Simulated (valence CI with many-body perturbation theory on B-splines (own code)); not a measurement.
Results of a calculation; reference values are marked as such.
Ds XL: magnetic and hyperfine properties of the levels

Method: relativistic CI+MBPT: three valence electrons over a frozen Dirac-Fock core [Xe] 4f14, radial functions for each j: 9 s, 9 p, 10 d, 8 f, 5 g, 3 h, 1 i, with the one-electron correlation potential Σ1, the two-electron term Σ2, the three-electron term Σ3, Breit, model QED; selected CI, second order for the rest (own B-spline code, finite nucleus).

No measured spectrum was set against this ion. As an estimate, large intervals hold to a few tenths of a per cent, small ones and those within an open d or f shell to about a per cent. Only levels of the ground parity were solved; by the run's estimate the other parity begins above the list, which can be wrong where configurations are misplaced.

A/g_I is the dipole constant over the nuclear g factor μ/I (μ in nuclear magnetons, uniformly magnetised nucleus), B/Q the quadrupole constant per barn. Both hold the static response of the core; the bare values leave it out. Large factors of s and p1/2 electrons are usually good to 5 to 10 %; those of open d and f shells near neutrality can be off by tens of per cent, and small factors of p3/2, d and f electrons come from cancelling terms and can be off by a factor of two or in sign, in half-filled shells by more. B is blank for J = 1/2, where it vanishes, and for nearly pure S terms. Energies count from the lowest level.

Levels are named by their leading jj configuration (3d3/2^4 stands for four electrons in 3d with j = 3/2), which in mixed levels can hold well under half, so a name can repeat and another be missing. Letters in brackets count levels of one name in rising energy.

| Level | E (cm⁻¹) | g | A/g_I (MHz) | A/g_I bare | B/Q (MHz/b) | B/Q bare |
| --- | --- | --- | --- | --- | --- | --- |
| (5d3/2^3) J=3/2 | 0 | 0.753 | 36600 | 35900 | -30200 | -28100 |
| (5d3/2^2 5d5/2) J=5/2 [a] | 270660 | 1.063 | 18100 | 19800 | -16700 | -15800 |
| (5d3/2^2 5d5/2) J=3/2 | 283820 | 1.162 | 12900 | 15700 | -3520 | -3190 |
| (5d3/2^2 5d5/2) J=9/2 | 297890 | 1.030 | 21000 | 22800 | 29100 | 25900 |
| (5d3/2^2 5d5/2) J=1/2 | 298010 | 1.787 | -25600 | -18200 |  |  |
| (5d3/2^2 5d5/2) J=7/2 | 298350 | 1.036 | 20400 | 22000 | 11900 | 10500 |
| (5d3/2^2 5d5/2) J=5/2 [b] | 357660 | 1.212 | 10000 | 13200 | 48200 | 43800 |
| (5d3/2 5d5/2^2) J=7/2 [a] | 563800 | 1.141 | 12900 | 15100 | -6720 | -6410 |
| (5d3/2 5d5/2^2) J=9/2 | 577810 | 1.134 | 14200 | 16600 | 5140 | 4040 |
| (5d3/2 5d5/2^2) J=3/2 [a] | 587220 | 1.104 | 16700 | 19100 | -26300 | -24000 |
| (5d3/2 5d5/2^2) J=1/2 | 594780 | 1.542 | -14100 | -9620 |  |  |
| (5d3/2 5d5/2^2) J=5/2 [a] | 595640 | 1.335 | 91.6 | 3500 | 29500 | 26900 |
| (5d3/2 5d5/2^2) J=11/2 | 601790 | 1.087 | 17000 | 19000 | 56300 | 51500 |
| (5d3/2 5d5/2^2) J=7/2 [b] | 621460 | 1.081 | 17800 | 19900 | 12500 | 11800 |
| (5d3/2 5d5/2^2) J=5/2 [b] | 621640 | 1.078 | 18600 | 20800 | -10700 | -9810 |
| (5d3/2 5d5/2^2) J=3/2 [b] | 672160 | 0.856 | 32600 | 33200 | 38200 | 35100 |
| (5d5/2^3) J=9/2 | 870780 | 1.178 | 10500 | 12900 | 2100 | 1990 |
| (5d5/2^3) J=3/2 | 901660 | 1.170 | 10700 | 13100 | 830 | 774 |
| (5d5/2^3) J=5/2 | 927230 | 1.179 | 10500 | 12900 | 1860 | 1760 |

The run behind this took 79 s (wall time) on one thread of Arm Neoverse V1. The host was shared, so the time is rough.
